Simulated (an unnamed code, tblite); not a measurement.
Forces on InEt2(iBu) (C8H19In) at its r2SCAN-D4/def2-SVP geometry. Total charge 0; singlet.

In the def2 sets In takes a core potential; there is no spin–orbit coupling. The xTB rows come from tblite.

GFN1-xTB (tblite), largest force 0.72 eV/Å:

```xyz
28
positions Å, forces eV/Å
In   -0.620   -0.016   -0.459    0.040    0.002    0.070
C    -1.063    1.546   -1.944    0.187    0.455   -0.351
C    -2.466    1.432   -2.545   -0.585    0.104   -0.331
H    -0.300    1.465   -2.740   -0.290    0.139    0.040
H    -0.917    2.533   -1.471   -0.175   -0.101   -0.257
H    -2.657    2.208   -3.310    0.171   -0.167    0.223
H    -2.630    0.457   -3.035    0.150    0.280    0.183
H    -3.256    1.544   -1.782    0.335   -0.038   -0.165
C    -0.618   -2.118   -1.107   -0.028   -0.305   -0.587
C    -0.485   -3.146    0.013    0.040   -0.582    0.419
H     0.209   -2.217   -1.835   -0.122   -0.222    0.224
H    -1.540   -2.285   -1.693    0.159   -0.209    0.210
H    -0.466   -4.183   -0.368   -0.015    0.331   -0.004
H     0.442   -3.003    0.595   -0.248    0.016   -0.253
H    -1.320   -3.085    0.732    0.208    0.046   -0.292
C    -0.223    0.500    1.651   -0.187    0.079    0.361
C     1.265    0.755    1.919    0.095    0.178    0.667
C     1.802    1.905    1.067    0.178    0.282   -0.437
C     2.099   -0.509    1.707    0.247   -0.411   -0.264
H    -0.595   -0.319    2.293    0.201    0.255    0.028
H    -0.816    1.399    1.895    0.259   -0.156    0.153
H     1.385    1.051    2.982   -0.003   -0.056   -0.219
H     1.768    1.648   -0.010   -0.041   -0.003    0.351
H     2.850    2.142    1.312   -0.366   -0.140    0.014
H     1.205    2.821    1.201    0.151   -0.336    0.059
H     2.053   -0.840    0.652   -0.039    0.178    0.326
H     1.731   -1.343    2.327    0.064    0.341   -0.135
H     3.161   -0.344    1.953   -0.387    0.038   -0.033
```

GFN2-xTB (tblite), largest force 0.83 eV/Å:

```
In 0.085 -0.030 0.218
C 0.001 0.546 -0.527
C -0.416 0.076 -0.228
H -0.292 0.076 0.124
H -0.133 -0.207 -0.167
H 0.173 -0.205 0.241
H 0.190 0.260 0.199
H 0.364 -0.037 -0.135
C -0.026 -0.635 -0.527
C 0.042 -0.355 0.314
H -0.170 -0.097 0.266
H 0.203 -0.084 0.238
H -0.016 0.379 0.023
H -0.262 0.054 -0.289
H 0.194 0.084 -0.320
C 0.107 0.142 0.524
C -0.022 0.090 0.359
C 0.131 0.256 -0.325
C 0.192 -0.360 -0.181
H 0.174 0.253 -0.101
H 0.231 -0.205 0.030
H -0.037 -0.065 -0.232
H -0.051 -0.051 0.341
H -0.411 -0.141 0.005
H 0.165 -0.371 0.049
H -0.066 0.220 0.288
H 0.082 0.380 -0.148
H -0.432 0.025 -0.040
```

LDA (SPW92)/def2-TZVP (unnamed code), largest force 0.49 eV/Å:

```
In 0.051 0.001 -0.031
C -0.278 -0.175 -0.005
C 0.320 -0.025 0.188
H -0.026 -0.034 0.064
H -0.001 -0.066 0.028
H 0.032 0.007 0.012
H 0.018 0.003 0.023
H 0.031 -0.009 -0.019
C 0.029 -0.017 0.320
C -0.051 0.289 -0.234
H -0.019 0.052 0.045
H 0.011 0.046 0.036
H -0.004 0.018 -0.020
H 0.022 0.039 0.008
H 0.013 0.012 -0.017
C 0.435 0.020 -0.140
C -0.029 -0.111 -0.417
C -0.182 -0.374 0.253
C -0.279 0.397 0.048
H 0.023 -0.033 -0.048
H 0.015 0.004 -0.063
H -0.020 -0.004 0.002
H -0.034 -0.047 -0.029
H 0.021 -0.023 0.020
H -0.034 0.000 0.011
H -0.041 0.015 -0.056
H -0.039 -0.016 0.017
H 0.015 0.031 0.003
```

Wall-clock times with 28 atoms in the input: unnamed code, 6 s on 4 threads, on Arm Neoverse V2. The times give a sense of scale. The hosts were shared, so the times are rough. The unnamed code was a development build.
